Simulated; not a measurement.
Species: Hs II. Configuration: [Rn] 5f14 6d5 7s2. All-electron calculation, scalar-relativistic Kohn-Sham, PBEsol, spin-unpolarised, spherical densities, finite nucleus; Fermi nuclear charge, rms radius 5.97 fm (estimated from 0.836 A^(1/3) + 0.57 fm). Program: a radial shooting solver on a logarithmic mesh with Libxc functionals.

Radial electron density D(r) = 4 pi r^2 rho(r):

r (bohr)  D(r) (e/bohr)
0.001701          90.32
0.002343          116.4
0.003227          142.0
0.004479          161.4
0.006169          166.8
0.008495          157.1
0.01179           142.8
0.01624           148.8
0.02254           187.7
0.03105           222.4
0.04275           205.0
0.05935           176.8
0.08174           210.3
0.1126            206.4
0.1563            149.3
0.2152            169.3
0.2987            124.0
0.4114            67.03
0.5665            66.55
0.7864            42.16
1.083             22.20
1.503             10.57
2.07              4.658
2.851             1.835
3.958            0.3919
5.451           0.03417
7.506         0.0008346

D(r) has 5 maxima, at r = 0.00588, 0.0331, 0.0952, 0.226, 0.519 bohr, and minima at 0.0131, 0.0584, 0.164, 0.439 bohr, inside which lie 1.78, 10.54, 30.35, 63.01 electrons.

Cost: the run behind this needed 0.22 s (wall time) on one thread (processor not recorded).
